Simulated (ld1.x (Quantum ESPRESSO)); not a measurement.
Scattering properties, TM potential for thorium

Th, norm-conserving Troullier–Martins (Kleinman–Bylander form), made with ld1.x (Quantum ESPRESSO) 7.5 (PBEsol, fully relativistic). Core [Xe] 4f14 5d10, reference 5f0 6s2 6p6 6d2 7s2 7p0. Waves: 6s (bound): rc 2.75 bohr; 6p (bound): rc 2.25 bohr; 5f (bound, empty): rc 1.80 bohr; 6d (bound): rc 4.20 bohr. Local part: the d channel. Core correction: a·sin(br)/r model core, default radius (core density twice the valence density).

Open shells are filled in proportion to 2j + 1 (rel_dist='average').

Occupied shells without a wave of their own: 7s. They enter only through the test configuration that unscreens the potential, and ld1.x also counts them in the model core charge.

The phase is arctan(r·u′/u) with u = r·R(r), unwrapped; energies in Ry, scanned from -5 to 5 Ry. A pole is an energy at which the radial function vanishes at the test radius. The pseudo phase is shifted by a multiple of π to meet the all-electron one at the reference energy, and phase errors are pseudo minus all-electron; the curves can meet again beyond the range given. Levels narrower than the energy grid can be missing from the lists of poles. n/a: not evaluated, since a narrow level or a reset projector energy made the automatic matching unsafe.

| channel | radius (bohr) | reference energy (Ry) | poles, all-electron | poles, pseudo | unbroken range about the reference energy with phases within 0.05 rad | phase error 1 Ry above the reference energy (rad) |
| --- | --- | --- | --- | --- | --- | --- |
| s | 4.57 | -3.36 | 0.15, 3.10 | -0.13, 2.07 | below -0.8 | -0.000 |
| p1/2 | 4.57 | -2.15 | 0.66, 3.76 | 0.63, 3.60 | n/a | n/a |
| p3/2 | 4.57 | -1.57 | -1.55, 0.97, 4.27 | -1.55, 0.88, 3.49 | below -0.1 | -0.002 |
| d3/2 | 4.57 | -0.25 | -0.10, 2.10 | -0.06, 2.09 | not even at the reference energy | +0.165 |
| d5/2 | 4.57 | -0.21 | -0.03, 2.19 | -0.06, 2.09 | not even at the reference energy | -0.135 |
| f5/2 | 4.57 | -0.30 | -0.28, 1.49, 4.15 | -0.28, 1.56, 4.66 | below 0.5 | +0.087 |
| f7/2 | 4.57 | -0.25 | -0.23, 1.52, 4.19 | -0.23, 1.59, 4.69 | below 0.5 | +0.074 |

The potential misses its own reference levels by up to 1.3 eV, so it is not fit for use. ld1.x takes every shell without a wave as core, so the model core holds the 7s electrons as well and exchange and correlation see them twice. This cancels in the reference configuration, but the file is broken for other ones, and its errors say nothing about a proper core correction.

Phases in the s channel:

```
E (Ry)  all-electron  pseudo
 -5.00         1.468   1.468
 -4.74         1.465   1.465
 -4.48         1.462   1.462
 -4.22         1.458   1.458
 -3.96         1.454   1.454
 -3.70         1.449   1.449
 -3.44         1.442   1.442
 -3.18         1.439   1.439
 -2.92         1.431   1.431
 -2.66         1.423   1.423
 -2.40         1.413   1.413
 -2.14         1.400   1.400
 -1.88         1.385   1.384
 -1.62         1.363   1.362
 -1.36         1.332   1.330
 -1.10         1.280   1.274
 -0.84         1.173   1.142
 -0.58         0.797   0.394
 -0.32        -0.926  -1.361
 -0.06        -1.452  -1.612
  0.20        -1.592  -1.732
  0.46        -1.676  -1.875
  0.72        -1.758  -2.253
  0.98        -1.885  -3.769
  1.24        -2.211  -4.412
  1.50        -3.492  -4.575
  1.76        -4.303  -4.653
  2.02        -4.506  -4.704
  2.28        -4.594  -4.746
  2.54        -4.645  -4.789
  2.80        -4.681  -4.844
  3.06        -4.709  -4.939
  3.32        -4.734  -5.210
  3.58        -4.759  -6.726
  3.84        -4.786  -7.525
  4.10        -4.820  -7.685
  4.36        -4.870  -7.753
  4.62        -4.961  -7.792
  4.88        -5.206  -7.820
```

Timing: the run behind this took 3.5 s on one thread (processor not recorded).
